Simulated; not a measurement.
The numbers below are computed, except where a source is named.
Q: Mean orbital radii <r> (bohr) of the radon ion Rn2+, [Hg] 6p4, of relativity; Dirac values are averaged over j with weights 2j + 1. Spin-unpolarised spherical Kohn-Sham, PBE, point nucleus unless stated (finite: rms radius 5.6915 fm), a radial shooting solver on a logarithmic mesh with Libxc functionals. A level marked "c x" has the speed of light scaled by that factor and shares open shells by 2j + 1; other Dirac levels either fill j = l - 1/2 first or share by 2j + 1.

shell       non-rel.
3d            0.1527
4s            0.4002
4p            0.4013
4d            0.4017
4f            0.3993
5s            0.8594
5p            0.9084
5d             1.059
6s             2.018
6p             2.306
7s (empty)     4.536
5f (empty)     2.619

Give the values at the level "Dirac, 2j+1 shares, finite nucleus".

A: 
shell       Dirac, 2j+1 shares, finite nucleus  change of magnitude (%)
3d                                      0.1506                    -1.41
4s                                      0.3565                   -10.91
4p                                      0.3798                    -5.38
4d                                      0.3989                    -0.69
4f                                      0.4077                    +2.10
5s                                      0.7697                   -10.43
5p                                      0.8672                    -4.54
5d                                       1.075                    +1.49
6s                                       1.810                   -10.33
6p                                       2.238                    -2.95
7s (empty)                               4.198                    -7.45
5f (empty)                                   -                        -

Of two timed runs behind this, the shorter took 0.23 s of wall time and the longer 0.28 s, on one thread (processor not recorded).
